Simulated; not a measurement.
All-electron atom: Tb4+ in [Xe] 4f7. Calculated with a radial shooting solver on a logarithmic mesh with Libxc functionals: scalar-relativistic Kohn-Sham, LDA (Slater exchange, Perdew-Zunger correlation), spin-polarised, spherical densities, finite nucleus; open shells are filled with parallel spins first (spin-orbit coupling, left out, can overturn this in heavy ions); Fermi nuclear charge, rms radius 5.06 fm.

Local quantities along the radius. ELF = 1/(1 + alpha^2) is the electron localisation function; alpha = (tau - tau_W)/tau_unif compares the Pauli kinetic energy density with that of the uniform gas (summed over spins); r v_xc is r times the local exchange-correlation potential of spin up (hartree bohr); 4 pi r^2 rho is in e/bohr. tau is taken from the large components.

r (bohr),ELF,alpha,r v_xc,4 pi r^2 rho
0.001821,0.999,0.02654,-0.1165,11.32
0.002428,0.999,0.02947,-0.1479,17.37
0.003213,0.999,0.03415,-0.1850,25.66
0.004285,0.998,0.04214,-0.2302,37.05
0.005715,0.997,0.05601,-0.2821,51.06
0.007562,0.994,0.08079,-0.3371,65.81
0.01009,0.983,0.1319,-0.3947,79.11
0.01345,0.943,0.2457,-0.4478,86.42
0.01794,0.792,0.5131,-0.4911,85.20
0.02374,0.487,1.027,-0.5263,78.98
0.03166,0.327,1.434,-0.5774,77.88
0.04223,0.473,1.055,-0.6712,91.43
0.05588,0.703,0.6507,-0.7867,110.9
0.07452,0.715,0.6308,-0.8739,113.4
0.0994,0.447,1.113,-0.9076,94.38
0.1315,0.369,1.309,-0.9779,88.34
0.1754,0.665,0.7098,-1.133,101.9
0.234,0.707,0.6444,-1.193,86.51
0.3096,0.289,1.567,-1.124,50.26
0.4129,0.435,1.140,-1.237,46.73
0.5507,0.732,0.6056,-1.406,50.40
0.7286,0.550,0.9037,-1.353,31.58
0.9718,0.334,1.413,-1.221,16.18
1.296,0.588,0.8371,-1.157,10.57
1.715,0.682,0.6825,-1.010,5.242
2.287,0.384,1.266,-0.7199,1.265
3.051,0.039,4.987,-0.3961,0.1214
4.036,0.001,42.02,-0.1596,0.004047

On this mesh the ELF has minima near r = 0.032, 0.11, 0.36, 0.97 bohr, which separate the shells, and maxima near 0.065 (0.74), 0.20 (0.74), 0.55 (0.73), 1.5 (0.68).

Timing: the calculation behind this took 0.32 s (wall time) on one thread of Arm Neoverse N1. The host was shared, so the time is rough.
